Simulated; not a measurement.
`[SiH3][GaH][CH]=S` + `N[SiH3]` → `[SiH3][NH][GaH][SiH3]` + `C=S`  (ligand exchange at a Ga–C bond)

Program: an electronic-structure code. Geometries: PBE0-D4/def2-TZVP. ΔE: electronic, gas phase. CCSD(T)/CBS adds triple-zeta CCSD(T) − MP2 to the extrapolated MP2 energy (def2 sets, frozen cores). This one scheme is used for every species. Functionals use def2-TZVPP. B3LYP here is the variant with VWN-RPA as its local correlation; programs differ in this. For Ga outer-core shells are correlated without core-valence functions, which leaves a few kJ/mol of doubt a bond. Scalar relativity is left out up to krypton. Each species was taken in one conformer, which may not be the lowest. Close contacts that the SMILES don't draw, and that count in the energies: S···Ga 2.59 Å in `[SiH3][GaH][CH]=S`.

Problem. Is it downhill or uphill in electronic energy at CCSD(T)/CBS, and by how much? (Estimate.)

Solution. The calculation gave: Downhill: ΔE = -53.9 kJ/mol.

Problem. What do these levels give: PBE-D4, B3LYP-D4, ωB97M-V, PBE, PBE0, HF/def2-TZVPP, MP2/def2-TZVPP, CCSD/def2-TZVPP, MP2/def2-QZVPP, HF/CBS(def2), MP2/CBS(def2), CCSD/CBS(def2)? (Estimate.)

Solution. The program gave: PBE-D4 -43.8, B3LYP-D4 -56.1, ωB97M-V -51.4, PBE -43.9, PBE0 -46.7, HF/def2-TZVPP -66.8, MP2/def2-TZVPP -55.6, CCSD/def2-TZVPP -60.3, MP2/def2-QZVPP -54.3, HF/CBS(def2) -67.8, MP2/CBS(def2) -52.8, CCSD/CBS(def2) -57.4 kJ/mol.

Largest T1 diagnostic among the species: 0.018.

In def2-TZVPP, CCSD(T) changes the Hartree–Fock value by +10.0 kJ/mol (the triples alone add +3.5 kJ/mol) and MP2 changes it by +11.2 kJ/mol.

Wall times of runs on species here (4 to 12 atoms): PBE-D4/def2-TZVPP single point (4 runs), 0.65 to 3.4 s each on 2 to 4 threads; B3LYP-D4/def2-TZVPP single point (4 runs), 0.85 to 7 s each on 2 to 4 threads; MP2/def2-QZVPP single point (2 runs), 24 to 32 s each on 4 threads; PBE0-D4/def2-TZVP relaxation (4 runs), 3.9 to 98 s each on 2 to 4 threads. They ran on various Arm Neoverse and Intel Xeon processors. The hosts were shared with other jobs. The program was a development build.
